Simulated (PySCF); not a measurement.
C4H7N3S.
Atom-mapped SMILES: `[CH3:1][N:2]([CH3:3])[c:4]1[cH:5][n:6][n:7][s:8]1`

Cartesian coordinates in Å at the PBE0-D3(BJ)/def2-SVP level; atoms count from 1:
```
atom  x, y, z in Å
C1    -0.7139   -0.8590   -2.0272
N2     0.0583    0.0877   -1.2613
C3    -0.4260    1.4387   -1.1281
C4     1.3693   -0.1805   -1.0446
C5     2.0702   -1.3523   -1.3303
N6     3.3672   -1.3142   -0.9547
N7     3.7834   -0.2536   -0.4249
S8     2.4782    0.9225   -0.3279
H9    -0.4222   -0.8815   -3.0944
H10   -1.7776   -0.5953   -1.9617
H11   -0.5931   -1.8725   -1.6164
H12   -1.5209    1.4292   -1.0379
H13   -0.1493    2.0813   -1.9859
H14   -0.0174    1.8947   -0.2129
H15    1.6701   -2.2456   -1.8055
```

NICS = −σ at a ghost point: NICS(0) at the centroid of the ring atoms, NICS(1) 1 Å to either side along the normal of their mean plane, zz for the tensor component along that normal. Level: GIAO PBE0/pcSseg-1 (PySCF, non-relativistic, gas phase) on the PBE0-D3(BJ)/def2-SVP geometry, one conformer.

Ring bond lengths (Å), with Mayer bond orders in brackets: C4–C5 1.395 (1.32), C5–N6 1.351 (1.29), N6–N7 1.257 (1.58), N7–S8 1.760 (0.99), S8–C4 1.720 (1.21).

Give the NICS values of each ring in ppm.

```
          ring                                                       type  NICS(0)  NICS(1), two faces  NICS(1)zz, two faces  rms pucker (Å)  centre to ring atoms, mean (Å)
C4–C5–N6–N7–S8  5-membered ring with 2 N and S; formal bonds all aromatic    -10.5       -11.0 / -10.5         -24.1 / -23.2            0.01                            1.27
```

What do they say, and how far can they be read as aromaticity?

- C4–C5–N6–N7–S8: mean NICS(1)zz -23.7 ppm, shielded. For a flat ring without four-coordinate atoms the NICS criterion counts such a value as aromatic.

What are the shieldings of the ring atoms and their hydrogens in the same run (means over atoms taken as equivalent)?

```
atoms                          environment  σ isotropic (ppm)
   C4     aromatic carbon bearing nitrogen               12.7
   C5  aromatic CH next to a ring nitrogen               60.6
   N6               pyridine-type nitrogen             -220.4
   N7               pyridine-type nitrogen             -162.0
   S8                          ring sulfur                1.1
  H15                    aromatic hydrogen              24.02
```

How do the values depend on the level or the medium?

```json
{"level": "PBE0/pcSseg-1, gas", "NICS(0), C4–C5–N6–N7–S8": "-10.5", "mean NICS(1)zz, C4–C5–N6–N7–S8": "-23.7"}
{"level": "PBE0/pcSseg-1, IEF-PCM acetonitrile", "NICS(0), C4–C5–N6–N7–S8": "-10.3", "mean NICS(1)zz, C4–C5–N6–N7–S8": "-23.2"}
{"level": "PBE0/pcSseg-1, IEF-PCM chloroform", "NICS(0), C4–C5–N6–N7–S8": "-10.4", "mean NICS(1)zz, C4–C5–N6–N7–S8": "-23.3"}
```

The geometry is the same throughout; the continuum's cavity takes Bondi-type radii × 1.2.

Run times: 3 timed runs behind this (PBE0/pcSseg-1 NMR shielding; inputs of 15 atoms) took 29 to 43 s of wall time each, on one thread of Intel Xeon Platinum 8259CL. The machines were shared with other jobs.
